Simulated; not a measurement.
All-electron atom: the protactinium ion Pa17+ in [Xe] 4f14 5d6 (the NIST ground configuration). All-electron calculation, Dirac Kohn-Sham, exchange-only PBE, spin-unpolarised, spherical densities, finite nucleus; open shells fill j = l - 1/2 first; Fermi nuclear charge, rms radius 5.6995 fm. Program: a radial shooting solver on a logarithmic mesh with Libxc functionals.

Normalised radial functions P(r) = r R(r) (large component), r in bohr:

```
   r/bohr * 5s1/2, o 5d5/2 (the largest magnitude, 1.47, reaches the edge; | marks zero, & curves that meet)
 0.002422                             o   *
 0.003179                             o    *
  0.00414                             o    *
 0.005434                             o    *
 0.007075                             o    *
 0.009287                             o   *
  0.01219                             o *
  0.01587                             *o
  0.02083                          *  |o
  0.02713                       *     | o
  0.03561                     *       |  o
  0.04674                      *      |    o
  0.06086                           * |       o
  0.07989                             |     *  o
   0.1049                             |        o *
   0.1365                             |    o  *
   0.1792                         o*  |
   0.2334              *   o          |
   0.3063                &            |
   0.4021                         o   |   *
   0.5236                             |          o           *
   0.6872                             |                     o    *
    0.902                             |                *    o
    1.175                             |      *      o
    1.542                             |*   o
    2.007                             *o
    2.635                             &
```

5s1/2: eigenvalue -598.67 eV, 4 radial nodes at r = 0.0157, 0.0647, 0.167, 0.380 bohr, <r> = 0.667 bohr, 90 % of the charge inside 0.937 bohr. 5d5/2: eigenvalue -381.31 eV, 2 radial nodes at r = 0.160, 0.436 bohr, <r> = 0.837 bohr, 90 % of the charge inside 1.19 bohr.

Cost: the calculation behind this took 0.16 s of wall time on one thread (processor not recorded).
